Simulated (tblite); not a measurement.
Record of a relaxation.

Species: C₆H₅Br.
Numbering: `[Br:1][CH:2]=[C:3]1[CH:4]=[CH:5][CH:6]=[CH:7]1` (hydrogens: H8 on C2; H9 on C4; H10 on C5; H11 on C6; H12 on C7)

Computed with GFN2-xTB (tblite), gas phase: L-BFGS steps from a force-field or distance-geometry start until the largest atomic force falls under 0.01 eV/Å. 14 of its 24 geometries are shown.

Step 0: E = -528.1432 eV, largest atomic force 1.043 eV/Å
```
atom  x, y, z in Å  |  force x, y, z in eV/Å
Br1     3.189    1.161   -0.263    0.070   0.347   0.052
C2      1.907   -0.183   -0.358    0.779  -0.675  -0.162
C3      0.610   -0.072   -0.109   -0.215   0.567  -0.011
C4     -0.353   -1.153   -0.203   -0.159  -0.669   0.052
C5     -1.557   -0.652    0.116   -0.371  -0.207  -0.104
C6     -1.427    0.764    0.388    0.082   0.364   0.118
C7     -0.134    1.129    0.258   -0.482  -0.245   0.085
H8      2.357   -1.135   -0.619   -0.102   0.027  -0.024
H9     -0.123   -2.187   -0.449    0.029   0.469   0.065
H10    -2.495   -1.191    0.146    0.177   0.108   0.006
H11    -2.245    1.410    0.659    0.023  -0.069  -0.028
H12     0.272    2.109    0.409    0.169  -0.018  -0.051
```

Step 2: E = -528.1672 eV, largest atomic force 0.263 eV/Å
```
atom  x, y, z in Å  |  force x, y, z in eV/Å
Br1     3.191    1.170   -0.261    0.004   0.181   0.029
C2      1.917   -0.195   -0.359    0.045  -0.044   0.055
C3      0.612   -0.063   -0.112   -0.024  -0.044  -0.092
C4     -0.359   -1.162   -0.200    0.076   0.176   0.114
C5     -1.562   -0.656    0.112   -0.101   0.097  -0.026
C6     -1.429    0.769    0.390    0.004  -0.113   0.003
C7     -0.141    1.127    0.260   -0.055  -0.025   0.029
H8      2.356   -1.139   -0.621    0.061  -0.240  -0.090
H9     -0.121   -2.179   -0.448    0.086   0.053  -0.018
H10    -2.493   -1.189    0.147   -0.069  -0.020   0.011
H11    -2.246    1.409    0.658   -0.119   0.049   0.028
H12     0.276    2.106    0.407    0.092  -0.070  -0.044
```

Step 4: E = -528.1743 eV, largest atomic force 0.133 eV/Å
```
atom  x, y, z in Å  |  force x, y, z in eV/Å
Br1     3.191    1.183   -0.259   -0.104  -0.014   0.009
C2      1.922   -0.202   -0.357    0.049  -0.027   0.001
C3      0.614   -0.062   -0.118   -0.027  -0.010   0.038
C4     -0.359   -1.157   -0.192    0.044  -0.006  -0.030
C5     -1.567   -0.653    0.109   -0.021   0.004   0.018
C6     -1.434    0.767    0.393    0.110   0.073  -0.012
C7     -0.144    1.126    0.262   -0.045  -0.079  -0.028
H8      2.359   -1.152   -0.626    0.001   0.016  -0.007
H9     -0.116   -2.171   -0.449    0.044   0.068   0.007
H10    -2.496   -1.190    0.148   -0.041  -0.014   0.000
H11    -2.251    1.410    0.659   -0.060   0.007   0.021
H12     0.282    2.101    0.404    0.052  -0.017  -0.016
```

Step 5: E = -528.1749 eV, largest atomic force 0.106 eV/Å
```
atom  x, y, z in Å  |  force x, y, z in eV/Å
Br1     3.189    1.184   -0.259   -0.102  -0.028   0.007
C2      1.923   -0.203   -0.356    0.018  -0.018  -0.003
C3      0.614   -0.062   -0.118   -0.017  -0.023   0.043
C4     -0.358   -1.155   -0.192    0.007  -0.006  -0.034
C5     -1.568   -0.653    0.109   -0.006  -0.005   0.021
C6     -1.434    0.768    0.393   -0.017   0.042  -0.002
C7     -0.144    1.125    0.262    0.069   0.007  -0.028
H8      2.360   -1.154   -0.627   -0.002   0.041   0.003
H9     -0.114   -2.169   -0.448    0.041   0.036   0.002
H10    -2.498   -1.190    0.148   -0.011   0.004  -0.003
H11    -2.253    1.410    0.660   -0.015  -0.013   0.009
H12     0.284    2.100    0.403    0.034  -0.036  -0.017
```

Step 7: E = -528.1761 eV, largest atomic force 0.066 eV/Å
```
atom  x, y, z in Å  |  force x, y, z in eV/Å
Br1     3.181    1.185   -0.258   -0.044   0.007   0.008
C2      1.924   -0.206   -0.355   -0.066   0.001   0.007
C3      0.615   -0.064   -0.117    0.013  -0.019   0.009
C4     -0.358   -1.154   -0.192   -0.054  -0.002  -0.001
C5     -1.569   -0.652    0.110    0.017   0.009   0.008
C6     -1.433    0.771    0.393   -0.029  -0.029  -0.007
C7     -0.143    1.124    0.260    0.022   0.041   0.006
H8      2.361   -1.155   -0.628    0.012   0.012   0.001
H9     -0.109   -2.165   -0.449    0.028  -0.027  -0.010
H10    -2.500   -1.190    0.148    0.030   0.029  -0.003
H11    -2.256    1.410    0.661    0.036  -0.016  -0.005
H12     0.289    2.096    0.401    0.036  -0.006  -0.013
```

Step 9: E = -528.1767 eV, largest atomic force 0.040 eV/Å
```
atom  x, y, z in Å  |  force x, y, z in eV/Å
Br1     3.173    1.186   -0.257   -0.003   0.039   0.010
C2      1.922   -0.207   -0.355   -0.022  -0.003  -0.001
C3      0.614   -0.066   -0.115   -0.035   0.001  -0.014
C4     -0.360   -1.154   -0.193    0.007  -0.026   0.012
C5     -1.569   -0.651    0.111   -0.003   0.002  -0.010
C6     -1.433    0.771    0.392    0.013  -0.016   0.002
C7     -0.141    1.124    0.259   -0.017   0.005   0.020
H8      2.362   -1.154   -0.629    0.008  -0.007   0.000
H9     -0.105   -2.164   -0.449   -0.005  -0.028  -0.007
H10    -2.499   -1.188    0.147    0.003   0.020   0.001
H11    -2.256    1.409    0.662    0.028   0.003  -0.007
H12     0.294    2.094    0.399    0.026   0.011  -0.008
```

Step 11: E = -528.1770 eV, largest atomic force 0.031 eV/Å
```
atom  x, y, z in Å  |  force x, y, z in eV/Å
Br1     3.169    1.189   -0.255   -0.009   0.023   0.008
C2      1.919   -0.208   -0.354    0.017   0.009  -0.005
C3      0.612   -0.067   -0.115   -0.002  -0.001  -0.013
C4     -0.361   -1.156   -0.193    0.024  -0.020   0.004
C5     -1.569   -0.651    0.111   -0.008  -0.010  -0.008
C6     -1.432    0.771    0.392    0.017   0.007   0.007
C7     -0.141    1.124    0.260    0.006  -0.017   0.004
H8      2.363   -1.154   -0.629   -0.005   0.006   0.005
H9     -0.103   -2.165   -0.450   -0.022  -0.014   0.000
H10    -2.499   -1.187    0.147   -0.024   0.004   0.002
H11    -2.254    1.408    0.661    0.002   0.016   0.000
H12     0.298    2.094    0.398    0.003  -0.003  -0.004
```

Step 12: E = -528.1771 eV, largest atomic force 0.031 eV/Å
```
atom  x, y, z in Å  |  force x, y, z in eV/Å
Br1     3.167    1.190   -0.255   -0.014   0.012   0.006
C2      1.919   -0.208   -0.354    0.028   0.013  -0.006
C3      0.611   -0.067   -0.115    0.014  -0.007  -0.005
C4     -0.361   -1.157   -0.192    0.002  -0.001   0.002
C5     -1.569   -0.651    0.111    0.006  -0.010  -0.004
C6     -1.432    0.771    0.392    0.007   0.006   0.005
C7     -0.141    1.124    0.261    0.017  -0.017  -0.006
H8      2.363   -1.154   -0.629   -0.006   0.013   0.006
H9     -0.103   -2.166   -0.450   -0.022  -0.011   0.002
H10    -2.500   -1.186    0.147   -0.024   0.000   0.001
H11    -2.253    1.409    0.661   -0.002   0.014   0.002
H12     0.300    2.094    0.397   -0.005  -0.011  -0.002
```

Step 14: E = -528.1773 eV, largest atomic force 0.038 eV/Å
```
atom  x, y, z in Å  |  force x, y, z in eV/Å
Br1     3.163    1.195   -0.253   -0.009   0.006   0.002
C2      1.919   -0.208   -0.355    0.015   0.010  -0.003
C3      0.611   -0.068   -0.116    0.025  -0.018   0.011
C4     -0.361   -1.159   -0.192   -0.031   0.020  -0.008
C5     -1.569   -0.652    0.110    0.010   0.005   0.011
C6     -1.430    0.771    0.393   -0.011  -0.005  -0.003
C7     -0.140    1.123    0.261    0.013  -0.009  -0.017
H8      2.363   -1.153   -0.629    0.010   0.011   0.001
H9     -0.105   -2.168   -0.450   -0.019   0.000   0.006
H10    -2.502   -1.184    0.148    0.001   0.002  -0.002
H11    -2.252    1.410    0.661    0.007   0.000   0.001
H12     0.303    2.092    0.396   -0.012  -0.022   0.001
```

Step 16: E = -528.1775 eV, largest atomic force 0.033 eV/Å
```
atom  x, y, z in Å  |  force x, y, z in eV/Å
Br1     3.158    1.199   -0.251    0.009   0.013  -0.001
C2      1.920   -0.206   -0.355   -0.008  -0.011   0.003
C3      0.612   -0.071   -0.116   -0.010  -0.009   0.011
C4     -0.362   -1.160   -0.192   -0.018   0.009  -0.007
C5     -1.569   -0.652    0.110   -0.001   0.012   0.012
C6     -1.429    0.770    0.393   -0.003  -0.005  -0.008
C7     -0.138    1.121    0.260   -0.012  -0.003  -0.008
H8      2.364   -1.151   -0.628    0.032   0.000  -0.008
H9     -0.107   -2.170   -0.450   -0.017   0.007   0.006
H10    -2.504   -1.182    0.148    0.018   0.003  -0.002
H11    -2.249    1.411    0.661    0.014  -0.007   0.000
H12     0.305    2.090    0.395   -0.005  -0.010   0.003
```

Step 18: E = -528.1777 eV, largest atomic force 0.035 eV/Å
```
atom  x, y, z in Å  |  force x, y, z in eV/Å
Br1     3.155    1.204   -0.250    0.005   0.002  -0.002
C2      1.921   -0.206   -0.356   -0.005  -0.018   0.006
C3      0.613   -0.074   -0.116   -0.023   0.004  -0.005
C4     -0.363   -1.161   -0.193    0.007  -0.005   0.004
C5     -1.569   -0.652    0.111   -0.004   0.001  -0.004
C6     -1.428    0.770    0.393    0.005   0.006  -0.004
C7     -0.137    1.119    0.259   -0.011   0.002   0.005
H8      2.368   -1.150   -0.628    0.034   0.003  -0.008
H9     -0.111   -2.172   -0.450   -0.013   0.000   0.001
H10    -2.505   -1.180    0.147    0.002  -0.008   0.001
H11    -2.247    1.412    0.661   -0.002   0.004   0.002
H12     0.306    2.087    0.394    0.005   0.009   0.003
```

Step 19: E = -528.1778 eV, largest atomic force 0.028 eV/Å
```
atom  x, y, z in Å  |  force x, y, z in eV/Å
Br1     3.154    1.206   -0.249   -0.004  -0.008  -0.003
C2      1.921   -0.206   -0.355    0.001  -0.011   0.006
C3      0.612   -0.074   -0.116   -0.010   0.005  -0.011
C4     -0.364   -1.161   -0.193    0.009  -0.007   0.007
C5     -1.570   -0.652    0.112   -0.004  -0.003  -0.009
C6     -1.428    0.770    0.393    0.002   0.009   0.000
C7     -0.137    1.118    0.259   -0.001   0.004   0.006
H8      2.370   -1.149   -0.629    0.026   0.008  -0.005
H9     -0.113   -2.172   -0.449   -0.009  -0.005  -0.001
H10    -2.505   -1.179    0.147   -0.006  -0.011   0.002
H11    -2.246    1.413    0.661   -0.010   0.008   0.004
H12     0.306    2.086    0.394    0.006   0.012   0.003
```

Step 21: E = -528.1779 eV, largest atomic force 0.020 eV/Å
```
atom  x, y, z in Å  |  force x, y, z in eV/Å
Br1     3.152    1.208   -0.249   -0.012  -0.016  -0.002
C2      1.921   -0.207   -0.355    0.008   0.005   0.001
C3      0.612   -0.076   -0.117    0.016   0.000  -0.008
C4     -0.365   -1.162   -0.193   -0.004  -0.001   0.005
C5     -1.570   -0.651    0.112   -0.001  -0.002  -0.008
C6     -1.428    0.770    0.393   -0.007   0.004   0.003
C7     -0.136    1.118    0.259    0.011   0.005   0.002
H8      2.375   -1.148   -0.629    0.005   0.009   0.001
H9     -0.116   -2.173   -0.449    0.000  -0.008  -0.002
H10    -2.505   -1.179    0.147   -0.008  -0.008   0.003
H11    -2.245    1.414    0.662   -0.011   0.006   0.002
H12     0.308    2.085    0.394    0.003   0.005   0.002
```

Step 23: E = -528.1779 eV, largest atomic force 0.004 eV/Å
```
atom  x, y, z in Å  |  force x, y, z in eV/Å
Br1     3.151    1.208   -0.249   -0.001  -0.002   0.000
C2      1.921   -0.207   -0.355    0.001   0.003  -0.002
C3      0.612   -0.076   -0.117    0.004  -0.002   0.000
C4     -0.365   -1.162   -0.192   -0.004   0.001   0.000
C5     -1.571   -0.651    0.111   -0.001   0.002  -0.002
C6     -1.428    0.771    0.393   -0.002   0.000   0.001
C7     -0.136    1.117    0.259    0.002   0.000   0.000
H8      2.377   -1.147   -0.630   -0.001   0.001   0.002
H9     -0.117   -2.174   -0.449    0.001  -0.001   0.000
H10    -2.506   -1.180    0.148    0.001  -0.001   0.002
H11    -2.245    1.414    0.662   -0.001  -0.001  -0.001
H12     0.308    2.085    0.394    0.001  -0.001   0.001
```

**Question.** Summarise the path.

**Answer.** The energy falls by 0.80 kcal/mol from step 0 to step 23; nine tenths of that is first reached at step 5. It falls at every step. The largest force goes from 1.043 to 0.004 eV/Å. Among the bonds Br1–C2 changes most, from 1.861 to 1.878 Å; the atoms move by 0.027 Å rms after alignment.

**Question.** Follow the three bonds and two angles with the largest change from start to end.

**Answer.** 
```csv
step,E above end (kcal/mol),largest force (eV/Å),Br1–C2 (Å),C4–H9 (Å),C2=C3 (Å),Br1–C2–C3 (°),C3–C7–H12 (°)
0,0.80,1.043,1.861,1.087,1.325,127.2,126.5
1,0.41,0.514,1.864,1.072,1.341,125.9,125.7
2,0.25,0.263,1.870,1.073,1.335,125.7,125.4
3,0.14,0.159,1.876,1.075,1.334,125.5,125.0
4,0.08,0.133,1.881,1.075,1.337,125.0,124.6
5,0.07,0.106,1.881,1.074,1.337,124.9,124.4
6,0.05,0.083,1.880,1.073,1.339,124.7,124.3
7,0.04,0.066,1.878,1.072,1.338,124.6,124.3
8,0.03,0.052,1.876,1.072,1.338,124.5,124.2
9,0.03,0.040,1.875,1.073,1.337,124.4,124.1
10,0.02,0.035,1.876,1.073,1.337,124.3,124.1
11,0.02,0.031,1.877,1.073,1.337,124.2,124.0
12,0.02,0.031,1.877,1.073,1.337,124.2,124.0
13,0.02,0.042,1.878,1.073,1.337,124.2,123.9
14,0.01,0.038,1.877,1.073,1.337,124.1,123.9
15,0.01,0.028,1.877,1.073,1.337,124.1,123.9
16,0.01,0.033,1.876,1.073,1.337,124.1,123.9
17,0.01,0.038,1.876,1.073,1.337,124.0,123.9
18,0.00,0.035,1.877,1.073,1.337,124.0,123.9
19,0.00,0.028,1.878,1.073,1.337,124.0,123.9
20,0.00,0.019,1.878,1.073,1.337,123.9,123.9
21,0.00,0.020,1.879,1.073,1.337,123.9,123.9
22,0.00,0.013,1.878,1.073,1.337,123.9,123.9
23,0.00,0.004,1.878,1.073,1.337,123.8,123.9
```

What follows is the cost of the whole relaxation. Hardware: Arm Neoverse N1, one thread (shared host). Cost: 0.2 s of wall time.
